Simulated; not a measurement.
Values are calculated unless marked as measured or tabulated.
Tb+, 64 electrons, occupied as [Xe] 4f9 6s1 (the NIST ground configuration). Code: a radial shooting solver on a logarithmic mesh with Libxc functionals. Model: Dirac Kohn-Sham, exchange-only B88, spin-unpolarised, spherical densities, point nucleus; open shells fill j = l - 1/2 first.

Unscreened Slater integrals over Kohn-Sham orbitals (eV). Large and small components are both included.

integral,value
"F0(4f7/2,4f7/2)",28.253
"F2(4f7/2,4f7/2)",12.918
"F4(4f7/2,4f7/2)",8.0135
"F6(4f7/2,4f7/2)",5.7404
"F0(4f7/2,6s1/2)",8.3395
"G3(4f7/2,6s1/2)",0.34167
"F0(4f7/2,4f5/2)",28.532
"F2(4f7/2,4f5/2)",13.067
"F4(4f7/2,4f5/2)",8.1096
"G2(4f7/2,4f5/2)",13.038
"G4(4f7/2,4f5/2)",8.0926
"G6(4f7/2,4f5/2)",5.7983
"F0(4f7/2,5p3/2)",18.143
"F2(4f7/2,5p3/2)",6.2617
"G2(4f7/2,5p3/2)",3.5207
"G4(4f7/2,5p3/2)",2.6392
"F0(6s1/2,6s1/2)",6.4206
"F0(6s1/2,4f5/2)",8.3512
"G3(6s1/2,4f5/2)",0.32660
"F0(6s1/2,5p3/2)",7.9832
"G1(6s1/2,5p3/2)",0.66639
"F0(4f5/2,4f5/2)",28.816
"F2(4f5/2,4f5/2)",13.221
"F4(4f5/2,4f5/2)",8.2094
"F0(4f5/2,5p3/2)",18.228
"F2(4f5/2,5p3/2)",6.2201
"G2(4f5/2,5p3/2)",3.4348
"G4(4f5/2,5p3/2)",2.5862
"F0(5p3/2,5p3/2)",15.259
"F2(5p3/2,5p3/2)",8.1651

The calculation behind this took 0.17 s of wall time on one thread of Arm Neoverse V2. The host was shared, so the time is rough.
